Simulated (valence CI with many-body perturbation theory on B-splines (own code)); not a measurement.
## Which ion has this spectrum?

A relativistic CI+MBPT calculation for an atom or ion with 32 electrons gives these levels (eV):

| J | Parity | E | g |
| --- | --- | --- | --- |
| 0 | even | 0.00 |  |
| 1 | even | 254.21 | 1.49 |
| 2 | even | 259.72 | 1.17 |
| 2 | odd | 391.87 | 1.52 |
| 1 | odd | 410.77 | 1.10 |
| 2 | odd | 461.12 | 0.76 |
| 1 | odd | 485.95 | 0.84 |
| 2 | even | 518.22 | 1.32 |
| 2 | odd | 527.44 | 1.29 |
| 3 | odd | 528.68 | 1.11 |
| 0 | even | 530.17 |  |
| 1 | even | 600.37 | 0.45 |
| 2 | even | 605.47 | 1.13 |
| 2 | odd | 640.65 | 1.55 |

The energies are calculated, and their last digits are not significant.

Question: Which is it?
A. Pa59+
B. Fr55+
C. Rn54+
D. Ac57+

Answer: D. Ac57+, ground level (4s^2 4p1/2^2) J=0.

Cost: the calculation behind this took 3.9 min (wall time) on one thread of Arm Neoverse V1. The host was shared with other jobs.
